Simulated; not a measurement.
Reactions of C2H5FOSi, SMILES `C=C(F)O[SiH3]`.

Computed with an electronic-structure code on PBE0-D4/def2-TZVP structures; ΔE is electronic, products minus reactants. CBS: MP2 limit from def2 TZ/QZ plus the TZ coupled-cluster correction, frozen cores. This one scheme is used for every species. DFT in def2-TZVPP. For Ge outer-core shells are correlated without core-valence functions, which leaves a few kJ/mol of doubt a bond. Scalar relativity is left out up to krypton. One conformer a species, not always the lowest.

| reaction | r2SCAN-D4 (eV) | ωB97X-V (eV) |
| --- | --- | --- |
| `C=C(F)O[SiH3]` + `[OH][GeH2][O][SiH3]` → `[SiH3][O][GeH2][O][SiH3]` + `C=C(O)F` | -0.15 | -0.16 |
| `C=C(F)O[SiH3]` → `C[C@H]1O[Si@H]1F` | -1.45 | -1.42 |
| `C=C(F)O[SiH3]` + `C[SiH2]O` → `C=C(F)O[SiH2]C` + `O[SiH3]` | -0.04 | -0.04 |
| `C=C(F)O[SiH3]` + `O[SiH](F)[SiH3]` → `F[SiH]([SiH3])O[SiH3]` + `C=C(O)F` | -0.19 | -0.18 |
| `C=C(F)O[SiH3]` + `N[SiH2][SiH2]Cl` → `[SiH3]N[SiH2][SiH2]Cl` + `C=C(O)F` | 0.33 | 0.33 |
| `C=C(F)O[SiH3]` → `FC1CO[SiH2]1` | 0.37 | 0.23 |
| `C=C(F)O[SiH3]` → `C=C(O)F` + `[SiH2]` | 3.50 | 3.42 |
| `C=C(F)O[SiH3]` → `FC1OC[SiH2]1` | 1.52 | 1.40 |
| `C=C(F)O[SiH3]` → `F[C@H]1O[C@H]1[SiH3]` | 1.64 | 1.54 |
| `C=C(F)O[SiH3]` + `C[SiH2]N[SiH2]F` → `F[SiH2]N[SiH3]` + `C=C(F)O[SiH2]C` | -0.05 | -0.04 |

(1) Give the CCSD(T)/CBS values in the same order. (Best estimate.)

Largest T1 diagnostic: 0.014, for `[SiH2]`.

## Answers

(1) Computed: -0.16, -1.52, -0.04, -0.19, 0.32, 0.28, 3.32, 1.50, 1.68, -0.04 eV.

Wall-clock times of runs on species here (3 to 13 atoms): PBE0-D4/def2-TZVPP single point (18 runs), 0.25 to 10 s each on 2 to 8 threads, plus one NVIDIA H100 GPU for one of the runs; PBE0-D4/def2-TZVP vibrational analysis (11 runs), 0.9 s to 5 min each on 2 to 8 threads, plus one NVIDIA H100 GPU for one of the runs. They ran on various AMD EPYC, Arm Neoverse and Intel Xeon processors (where recorded). Some hosts and some GPUs were shared, and the program was a development build.
